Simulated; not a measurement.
A made-up structure of CHBBrF, singlet:

```xyz
5
angstrom
F 0.8477 1.5510 -0.3409
C -0.1005 0.6463 -0.0181
B 0.0894 -0.7363 0.0273
Br 0.2271 -2.5543 0.1179
H 0.5422 -1.5376 -0.6622
```

It is relaxed with PBE-D4/def2-SVP and then PBE0-D4/def2-TZVP. Atoms count as bonded within 1.22 times the sum of their covalent radii (H–H: 0.88 Å). The end point is not checked to be a true minimum.

Question: Does its bonding change? (Judge from chemistry; the calculation decides.)

Answer: The calculation gives: Yes. Formed: C2–H5; broken: B3–H5, Br4–H5.

Where it ends: The first stage lowers the energy by 5.89 eV in 22 steps. It ends as CHBBrF ([F][CH][B][Br]):
F1  (0.481, 1.264, -0.065)
C2  (0.431, 0.003, -0.545)
B3  (0.198, -1.141, 0.223)
Br4  (-0.097, -2.698, 1.129)
H5  (0.593, -0.059, -1.617)
(Å)

Labels in which every atom is bracketed show which atoms are joined, not bond orders.

For scale, one of the runs: PBE0-D4/def2-TZVP relaxation, 147 basis functions, launched by `dft run in.yaml --threads 2 --pin off --events-out ev --progress --plain --max-ram 4352MiB`. The run took about 31 s on 2 CPU threads of an Arm Neoverse V1 (shared host).
